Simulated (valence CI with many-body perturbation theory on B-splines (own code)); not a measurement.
Forbidden lines of Lv CIII

Method: configuration interaction combined with many-body perturbation theory (CI+MBPT): four valence electrons over a frozen Dirac-Fock core [Ne], a basis of 11 s, 11 p, 9 d, 7 f, 5 g, 2 h, 1 i functions for each j, with the one-electron correlation potential Σ1, the two-electron term Σ2, the three-electron term Σ3, Breit, model QED; selected CI, second order for the rest (own B-spline code, finite nucleus).

The last digits are not significant, and no measured levels were compared; by estimate large intervals hold to a few tenths of a per cent, small ones and those within an open d or f shell to about a per cent. The start configuration was taken from a lighter ion of the sequence.

Lines 1 to 36 of 36 in falling wavelength, among levels below 73178 × 10³ cm⁻¹, chosen from the decays that carry over 1 % of a level's rate. Wavelengths and rates use the calculated energies. Electric multipoles are in the length gauge, E1 and E2 with the static RPA response of the core. S is in atomic units (e²a₀⁴ for E2 and M2, e²a₀⁶ for E3), for M1 in squared Bohr magnetons. Weak lines are less certain than strong ones. Lines between different terms over intervals too small for the method are left out, as are lines whose strength nearly cancels. The highest levels of a list are the least certain.

Levels are named by their leading jj configuration (3d3/2^4 stands for four electrons in 3d with j = 3/2), which in mixed levels can hold well under half, so a name can repeat and another be missing. Letters in brackets count levels of one name in rising energy.

```
λ vac (nm)                           Upper                       Lower  Type   A (s⁻¹)  S (a.u.)
     1.957      (3s 3p1/2 3p3/2 3d5/2) J=5  (3s 3p1/2 3p3/2 3d3/2) J=4    M1  1.47e+09  4.48e+00
    0.3444  (3s 3p1/2 3p3/2 3d5/2) J=4 [a]      (3s 3p1/2^2 3d5/2) J=3    M1  1.97e+11  2.69e+00
    0.3420  (3s 3p1/2 3p3/2 3d5/2) J=3 [a]      (3s 3p1/2^2 3d5/2) J=2    M1  8.43e+10  8.76e-01
    0.3419  (3s 3p1/2 3p3/2 3d3/2) J=3 [a]      (3s 3p1/2^2 3d3/2) J=2    M1  1.02e+11  1.06e+00
    0.3417  (3s 3p1/2 3p3/2 3d3/2) J=0 [a]      (3s 3p1/2^2 3d3/2) J=1    M1  2.01e+11  2.97e-01
    0.3414  (3s 3p1/2 3p3/2 3d3/2) J=1 [a]      (3s 3p1/2^2 3d3/2) J=1    M1  1.91e+11  8.44e-01
    0.3408      (3s 3p1/2 3p3/2 3d5/2) J=5      (3s 3p1/2^2 3d5/2) J=3    E2  4.23e+10  1.91e-04
    0.3396  (3s 3p1/2 3p3/2 3d5/2) J=1 [a]      (3s 3p1/2^2 3d5/2) J=2    M1  1.80e+11  7.82e-01
    0.3393  (3s 3p1/2 3p3/2 3d5/2) J=3 [a]      (3s 3p1/2^2 3d5/2) J=3    M1  1.33e+11  1.35e+00
    0.3390      (3s 3p1/2 3p3/2 3d3/2) J=4      (3s 3p1/2^2 3d3/2) J=2    E2  4.66e+10  1.68e-04
    0.3388          (3s^2 3p3/2 3d5/2) J=4      (3s^2 3p1/2 3d5/2) J=3    M1  1.85e+11  2.41e+00
    0.3388          (3s^2 3p3/2 3d5/2) J=4      (3s^2 3p1/2 3d5/2) J=3    E2  1.76e+10  6.32e-05
    0.3383          (3s^2 3p3/2 3d5/2) J=4      (3s^2 3p1/2 3d5/2) J=2    E2  3.32e+10  1.18e-04
    0.3378          (3s^2 3p1/2 3p3/2) J=1          (3s^2 3p1/2^2) J=0    M1  2.45e+11  1.05e+00
    0.3366          (3s^2 3p1/2 3p3/2) J=2          (3s^2 3p1/2^2) J=0    E2  4.31e+10  8.32e-05
    0.3358              (3s^2 3p3/2^2) J=2      (3s^2 3p1/2 3p3/2) J=2    M1  1.86e+11  1.30e+00
    0.3358              (3s^2 3p3/2^2) J=2      (3s^2 3p1/2 3p3/2) J=2    E2  7.57e+10  1.44e-04
    0.3347              (3s^2 3p3/2^2) J=2      (3s^2 3p1/2 3p3/2) J=1    M1  1.85e+11  1.29e+00
    0.3347              (3s^2 3p3/2^2) J=2      (3s^2 3p1/2 3p3/2) J=1    E2  3.25e+10  6.10e-05
    0.3342          (3s^2 3p3/2 3d5/2) J=3      (3s^2 3p1/2 3d5/2) J=3    M1  1.02e+11  9.88e-01
    0.3337          (3s^2 3p3/2 3d5/2) J=3      (3s^2 3p1/2 3d5/2) J=2    M1  8.18e+10  7.88e-01
    0.3326              (3s^2 3p3/2^2) J=0      (3s^2 3p1/2 3p3/2) J=2    E2  1.11e+11  4.04e-05
    0.3317          (3s^2 3p3/2 3d5/2) J=1      (3s^2 3p1/2 3d5/2) J=2    M1  1.87e+11  7.60e-01
    0.3314              (3s^2 3p3/2^2) J=0      (3s^2 3p1/2 3p3/2) J=1    M1  3.80e+11  5.13e-01
    0.3126      (3s 3p1/2 3p3/2 3d5/2) J=5      (3s^2 3p1/2 3d5/2) J=3    M2  1.95e+09  5.72e-06
    0.3097          (3s 3p1/2^2 3p3/2) J=2          (3s^2 3p1/2^2) J=0    M2  2.02e+09  2.57e-06
    0.2823      (3s 3p1/2 3p3/2 3d3/2) J=4      (3s^2 3p1/2 3p3/2) J=2    E2  7.91e+10  1.14e-04
    0.2807          (3s 3p1/2^2 3d3/2) J=2          (3s^2 3p1/2^2) J=0    E2  9.81e+10  7.63e-05
    0.2800           (3p1/2^2 3d3/2^2) J=2      (3s 3p1/2^2 3d3/2) J=2    E2  1.86e+11  1.43e-04
    0.2791           (3p1/2^2 3d3/2^2) J=2      (3s 3p1/2^2 3d3/2) J=1    E2  8.36e+10  6.32e-05
    0.2770           (3p1/2^2 3d3/2^2) J=0      (3s 3p1/2^2 3d3/2) J=2    E2  2.82e+11  4.10e-05
    0.2453  (3s 3p1/2 3p3/2 3d5/2) J=3 [a]      (3s^2 3p1/2 3p3/2) J=1    E2  1.18e+11  6.57e-05
    0.2446  (3s 3p1/2 3p3/2 3d5/2) J=4 [b]      (3s^2 3p1/2 3p3/2) J=2    E2  2.33e+11  1.64e-04
    0.2441  (3s 3p1/2 3p3/2 3d5/2) J=1 [a]      (3s^2 3p1/2 3p3/2) J=1    E2  2.53e+11  5.88e-05
    0.2432          (3s 3p1/2^2 3d5/2) J=2          (3s^2 3p1/2^2) J=0    E2  3.38e+11  1.28e-04
    0.2422      (3s 3p1/2 3p3/2 3d5/2) J=0      (3s^2 3p1/2 3p3/2) J=2    E2  3.32e+11  2.47e-05
```

Run time: the calculation behind this needed 3.8 min on one thread of Arm Neoverse V1. The host was shared with other jobs.
